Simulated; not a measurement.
Problem. The table gives one normalised radial function P(r) = r R(r) (large component) of Md2+ in [Rn] 5f13 (r in bohr). All-electron calculation, Dirac Kohn-Sham, AM05, spin-unpolarised, spherical densities, finite nucleus; open shells fill j = l - 1/2 first; Fermi nuclear charge, rms radius 5.89 fm (estimated from 0.836 A^(1/3) + 0.57 fm). Program: a radial shooting solver on a logarithmic mesh with Libxc functionals.

| r | P |
|---|---|
| 0.001606 | 0.0000 |
| 0.002513 | 0.0000 |
| 0.003903 | 0.0000 |
| 0.00606 | 0.0000 |
| 0.009409 | 0.0002 |
| 0.01461 | 0.0008 |
| 0.02287 | 0.0040 |
| 0.03551 | 0.0169 |
| 0.05513 | 0.0621 |
| 0.0856 | 0.1848 |
| 0.134 | 0.4083 |
| 0.208 | 0.5424 |
| 0.323 | 0.2032 |
| 0.5015 | -0.5754 |
| 0.785 | -1.0269 |
| 1.219 | -0.8076 |
| 1.893 | -0.4068 |
| 2.939 | -0.1389 |
| 4.599 | -0.0263 |

Which n and l does it have? It may be an empty orbital.

Solution. n = 5, l = 3: the number of nodes gives n - l - 1 = 1, the rise at small r points to l (this Dirac orbital starts outside the nucleus as r^gamma with gamma = sqrt((l + 1)^2 - (Z/c)^2) = 3.93; the j = 7/2 orbital of l + 1 starts with the same power, but with a smaller coefficient, and then steepens), and the extent must fit the shell. The curve is that of 5f7/2; the two j differ most near the nucleus, where j = l - 1/2 has the larger amplitude, and in heavy atoms j = l - 1/2 is also the more compact. 5f7/2: eigenvalue -19.133 eV, 1 radial node at r = 0.366 bohr, <r> = 1.10 bohr, 90 % of the charge inside 1.79 bohr.

Timing: the run behind this took 0.22 s on one thread (processor not recorded).
